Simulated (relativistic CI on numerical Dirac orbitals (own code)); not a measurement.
**Slater and spin-orbit integrals, Fm2+**

Method of calculation: Dirac-Coulomb-Breit CI, separate exchange-only KLI orbitals for each configuration, model QED (radiative potential, 1s self-energy scaled to tabulated hydrogen-like ionisation energies), valence Slater integrals scaled by 0.85, P86 correlation energy added to each configuration (own radial code, finite nucleus).

Slater integrals F^k, G^k are unscaled and averaged over j, outside the closed core [Xe] 4f14 5d10 6s2; ζ comes from projecting the Hamiltonian with its Breit term on Σ l·s of the shell.

- 5f¹²6p⁶: F^2(5f,5f) = 88672, F^4(5f,5f) = 57588, F^6(5f,5f) = 42183, ζ(5f) = 4157.1 cm⁻¹; <r>(5f) = 1.112, <r^2>(5f) = 1.523 (bohr units).
- 5f¹¹6p⁶7s: F^2(5f,5f) = 92507, F^4(5f,5f) = 60371, F^6(5f,5f) = 44323, ζ(5f) = 4380.2, G^3(5f,7s) = 4343.3 cm⁻¹; <r>(5f) = 1.072, <r^2>(5f) = 1.397, <r>(7s) = 3.182, <r^2>(7s) = 11.29 (bohr units).
- 5f¹¹6p⁶6d: F^2(5f,5f) = 92090, F^4(5f,5f) = 60064, F^6(5f,5f) = 44086, ζ(5f) = 4390, F^2(5f,6d) = 29659, F^4(5f,6d) = 15134, G^1(5f,6d) = 15420, G^3(5f,6d) = 11689, G^5(5f,6d) = 8834.4, ζ(6d) = 1607.1 cm⁻¹; <r>(5f) = 1.076, <r^2>(5f) = 1.41, <r>(6d) = 2.512, <r^2>(6d) = 7.298 (bohr units).

In this model ζ of a weakly bound d, f or g electron outside closed shells comes out too small, for d by up to a factor of two or three and at times with the wrong sign; that of an outer p electron is too small as well.

Correlation outside the listed configurations is missing or only estimated: errors of thousands of cm⁻¹ between configurations and terms are usual at this charge. Rates and lifetimes follow the computed energies and can be off by large factors. The fine structure of a lone outer electron comes out too small, for d and f at times inverted, and misplaced configurations move strength between like terms.

Averages of the first 10 configurations, taken without configuration mixing, which lowers the lowest level and can move excited configurations by several eV; other configurations of the list can lie among them:

```tsv
Configuration	Parity	States	Average energy above the lowest level (eV)
5f¹²6p⁶	even	91	2.4
5f¹¹6p⁶7s	odd	728	6.8
5f¹¹6p⁶6d	odd	3640	8.3
5f¹¹6p⁶7p	even	2184	12.5
5f¹⁰6p⁶7s²	even	1001	16.8
5f¹¹6p⁶8s	odd	728	17.0
5f¹¹6p⁶6f	even	5096	19.2
5f¹¹6p⁶7d	odd	3640	18.0
5f¹¹6p⁶8p	even	2184	19.1
5f¹¹6p⁶8d	odd	3640	21.5
```

Run time: the calculation behind this took 3.2 s of wall time on one thread (processor not recorded).
